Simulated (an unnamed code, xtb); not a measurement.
One start relaxed at several levels (xtb for GFN2-xTB, else the unnamed code in def2-TZVP with def2 ECPs; the unnamed code runs unrestricted): [HfCl3(OSiH3)]+ (intended: bonds 3 Cl–Hf, 1 Hf–O, 1 Hf–Si, 3 H–Si, 1 O–Si), bond Si6-H9 stretched by 1.4 A.

```xyz
9

Hf    -0.0779     1.2347     0.8630
Cl    -0.9187     3.2973     0.5414
Cl     1.3512     1.4202     2.5858
Cl    -1.7566    -0.0727     1.5797
O      0.6421     0.3662    -0.6073
Si     0.5451    -1.1825    -1.0923
H      1.1494    -2.0188    -0.0383
H      1.2958    -1.2393    -2.3438
H     -2.2304    -1.8053    -1.4886
```
Charge +1, spin multiplicity 2.

Bonds are judged by distance (1.2 times the sum of covalent radii, 1.32 for bridging hydrogen, 1.5 where pieces are held stiffly; atoms across a flat four-ring of two O, N, S or halogen bridges, and doubly bridged s-block atoms, are not joined).

The Hf–Si entry is only a short contact across the bent Hf–O–Si link that this rule counts, not a chemical bond; where it is "lost", the link has opened out and no bond has broken.

The multiplicity alone is fixed; the levels may sit in different spatial states.

```json
[
 {"level": "GFN2-xTB", "first stationary point": "minimum", "lowering from it (kcal/mol)": "0.0", "final structure": "same bonds", "point group": "C1", "O–Si bonds (Å)": "1.594", "Cl–Hf bonds (Å)": "2.222 to 2.361", "Hf–O bonds (Å)": "1.927", "lowest mode (cm⁻¹)": "33", "rough cost (core-s, shared machine)": "-"},
 {"level": "PBE", "first stationary point": "minimum", "lowering from it (kcal/mol)": "0.0", "final structure": "lost Hf–Si (bonds: 3 Cl–Hf, 1 Hf–O, 3 H–Si, 1 O–Si)", "point group": "Cs", "O–Si bonds (Å)": "1.663", "Cl–Hf bonds (Å)": "2.335 to 2.341", "Hf–O bonds (Å)": "1.959", "lowest mode (cm⁻¹)": "38", "rough cost (core-s, shared machine)": "1000"},
 {"level": "B3LYP (VWN5)", "first stationary point": "minimum", "lowering from it (kcal/mol)": "0.0", "final structure": "lost Hf–Si (bonds: 3 Cl–Hf, 1 Hf–O, 3 H–Si, 1 O–Si)", "point group": "Cs", "O–Si bonds (Å)": "(withheld)", "Cl–Hf bonds (Å)": "(withheld)", "Hf–O bonds (Å)": "(withheld)", "lowest mode (cm⁻¹)": "44", "rough cost (core-s, shared machine)": "3000"}
]
```

Problem. Estimate the withheld B3LYP (VWN5) entries.

Solution. 
- B3LYP (VWN5), O–Si bonds (Å): 1.644
- B3LYP (VWN5), Cl–Hf bonds (Å): 2.317 to 2.348
- B3LYP (VWN5), Hf–O bonds (Å): 2.010

Spin–orbit coupling is left out, which matters for heavy atoms. The multiplicity was held at 2; other spin states were not compared, and one may lie lower.
GFN2-xTB: This xTB method has no spin polarisation; the multiplicity only sets the occupations.
PBE: At the end point <S²> = 0.75.
B3LYP (VWN5): At the end point <S²> = 0.76.
